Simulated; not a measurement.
Calculated with an electronic-structure code (gas phase, PBE0-D4/def2-TZVP geometries, no zero-point term in ΔE). CCSD(T)/CBS is the MP2 limit (def2-TZVPP, def2-QZVPP) plus CCSD(T) − MP2 in def2-TZVPP, frozen cores. This one scheme is used for every species. Functionals use def2-TZVPP. Each species was taken in one conformer, which may not be the lowest.

Reaction (ligand exchange at the Si–Cl bond): `N[Si](F)(F)Cl` + CH₃NH₂ → `CN[Si](N)(F)F` + HCl

Problem. Is it downhill or uphill in electronic energy at CCSD(T)/CBS, and by how much? (An estimate is asked.)

Solution. The program gave: Uphill: ΔE = +0.18 eV.

Problem. What do these levels give: PBE-D4, r2SCAN-D4, PBE0-D4, ωB97M-V, B2PLYP, PBE, r2SCAN, PBE0, MP2/def2-TZVPP, CCSD/def2-TZVPP, MP2/def2-QZVPP, CCSD/CBS(def2)? (Best estimate.)

Solution. The program gave: PBE-D4 0.23, r2SCAN-D4 0.23, PBE0-D4 0.22, ωB97M-V 0.20, B2PLYP 0.20, PBE 0.27, r2SCAN 0.25, PBE0 0.25, MP2/def2-TZVPP 0.19, CCSD/def2-TZVPP 0.15, MP2/def2-QZVPP 0.20, CCSD/CBS(def2) 0.18 eV.

Largest T1 diagnostic among the species: 0.010.

In def2-TZVPP, CCSD(T) changes the Hartree–Fock value by −0.07 eV (the triples alone add +0.00 eV) and MP2 changes it by −0.03 eV. The D4 term adds −0.05 eV with B3LYP and −0.03 eV with PBE0; it sums over pairs of atoms, weighted by their polarisabilities, and B3LYP, whose exchange is more repulsive, gets the larger term.

B3LYP here is the variant with VWN-RPA as its local correlation; programs differ in this.

Wall times of runs on species here (2 to 12 atoms): PBE-D4/def2-TZVPP single point (4 runs), 0.25 to 3.3 s each; PBE0-D4/def2-TZVP relaxation (4 runs), 0.65 s to 1.7 min each. They ran on 2 to 4 threads of Arm Neoverse V1 (where recorded). Some hosts were shared, so the times are rough. The program was a development build.
